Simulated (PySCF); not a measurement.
Isomers of C10H9F.

All values: PBE0/pcSseg-1 (PySCF) at GFN2-xTB geometries, gas phase, one conformer each.

Problem. Rank by the lowest Hirshfeld charge on any atom, lowest value first.
A. `[F:1][C:2]1=[CH:3][c:4]2[cH:5][cH:6][cH:7][cH:8][c:9]2[CH2:10][CH2:11]1` with C2–C3–C4–C5 164°, C8–C9–C10–C11 -147°, C9–C10–C11–C2 -47°, F1–C2–C11–C10 -151°
B. `[F:1][C@H:2]1[CH:3]=[CH:4][c:5]2[cH:6][cH:7][cH:8][cH:9][c:10]2[CH2:11]1` with F1–C2–C3–C4 92°, C3–C4–C5–C6 -166°, C9–C10–C11–C2 152°, F1–C2–C11–C10 -79°
C. `Cc1ccc2c(c1)C(F)=CC2`

Solution. B (-0.135 e), C (-0.116 e), A (-0.089 e).

Problem. Rank by LUMO energy, lowest first.
A. `[F:1][C@H:2]1[CH:3]=[CH:4][c:5]2[cH:6][cH:7][cH:8][cH:9][c:10]2[CH2:11]1` with F1–C2–C3–C4 92°, C3–C4–C5–C6 -166°, C9–C10–C11–C2 152°, F1–C2–C11–C10 -79°
B. `c1(ccc2CC=C(c2c1)F)C`
C. `[CH2:1]=[CH:2][C:3](=[CH2:4])[C:5]([F:6])=[C:7]1[CH:8]=[CH:9][CH:10]=[CH:11]1` with C1–C2–C3–C4 -160°, C2–C3–C5–F6 -136°
D. `[CH:1]#[C:2][C:3](=[CH2:4])[CH2:5]/[C:6]([C:7]#[C:8][CH3:9])=[CH:10]/[F:11]` with C2–C3–C5–C6 73°, C3–C5–C6–C7 76°

Solution. C (-2.15 eV), A (-1.22 eV), D (-0.97 eV), B (-0.80 eV).

Problem. Rank by the highest IAO charge on any atom, lowest value first.
A. `[CH2:1]=[CH:2][C:3](=[CH2:4])[C:5]([F:6])=[C:7]1[CH:8]=[CH:9][CH:10]=[CH:11]1` with C1–C2–C3–C4 -160°, C2–C3–C5–F6 -136°
B. `[F:1][C@H:2]1[CH:3]=[CH:4][c:5]2[cH:6][cH:7][cH:8][cH:9][c:10]2[CH2:11]1` with F1–C2–C3–C4 92°, C3–C4–C5–C6 -166°, C9–C10–C11–C2 152°, F1–C2–C11–C10 -79°
C. `[F:1][C:2]1=[CH:3][c:4]2[cH:5][cH:6][cH:7][cH:8][c:9]2[CH2:10][CH2:11]1` with C2–C3–C4–C5 164°, C8–C9–C10–C11 -147°, C9–C10–C11–C2 -47°, F1–C2–C11–C10 -151°
D. `Cc1ccc2c(c1)C(F)=CC2`
E. `[CH:1]#[C:2][C:3](=[CH2:4])[CH2:5]/[C:6]([C:7]#[C:8][CH3:9])=[CH:10]/[F:11]` with C2–C3–C5–C6 73°, C3–C5–C6–C7 76°

Solution. B (+0.173 e), E (+0.203 e), D (+0.279 e), C (+0.298 e), A (+0.329 e).

All values together:

```
                SMILES  μ (D)  HOMO (eV)  LUMO (eV)  lowest IAO charge (e)  highest IAO charge (e)  lowest Hirshfeld charge (e)  highest Hirshfeld charge (e)
      CC#Cc1cccc(C)c1F   0.81      -6.59      -0.85             -0.436 (C)              +0.287 (C)                   -0.119 (C)                    +0.089 (C)
 C#CC(=C)C/C(C#CC)=C/F   1.42      -6.57      -0.97             -0.436 (C)              +0.203 (H)                   -0.108 (C)                    +0.092 (H)
  Cc1ccc2c(c1)C(F)=CC2   1.78      -6.41      -0.80             -0.425 (C)              +0.279 (C)                   -0.116 (C)                    +0.077 (C)
      FC1=Cc2ccccc2CC1   1.43      -6.28      -0.83             -0.286 (C)              +0.298 (C)                   -0.089 (F)                    +0.096 (C)
C=CC(=C)C(F)=C1C=CC=C1   1.78      -6.31      -2.15             -0.294 (C)              +0.329 (C)                   -0.082 (C)                    +0.128 (C)
  F[C@H]1C=Cc2ccccc2C1   1.86      -6.68      -1.22             -0.338 (F)              +0.173 (C)                   -0.135 (F)                    +0.062 (C)
```

Conformers: `[CH:1]#[C:2][C:3](=[CH2:4])[CH2:5]/[C:6]([C:7]#[C:8][CH3:9])=[CH:10]/[F:11]` with C2–C3–C5–C6 73°, C3–C5–C6–C7 76°; `[F:1][C:2]1=[CH:3][c:4]2[cH:5][cH:6][cH:7][cH:8][c:9]2[CH2:10][CH2:11]1` with C2–C3–C4–C5 164°, C8–C9–C10–C11 -147°, C9–C10–C11–C2 -47°, F1–C2–C11–C10 -151°; `[CH2:1]=[CH:2][C:3](=[CH2:4])[C:5]([F:6])=[C:7]1[CH:8]=[CH:9][CH:10]=[CH:11]1` with C1–C2–C3–C4 -160°, C2–C3–C5–F6 -136°; `[F:1][C@H:2]1[CH:3]=[CH:4][c:5]2[cH:6][cH:7][cH:8][cH:9][c:10]2[CH2:11]1` with F1–C2–C3–C4 92°, C3–C4–C5–C6 -166°, C9–C10–C11–C2 152°, F1–C2–C11–C10 -79°.

Time and hardware: 6 timed runs behind this (PBE0/pcSseg-1 NMR shielding; inputs of 20 atoms) took 35 to 95 s of wall time each (median 53 s), on one thread of various Arm Neoverse and Intel Xeon processors (where recorded). Some hosts were shared with other jobs.
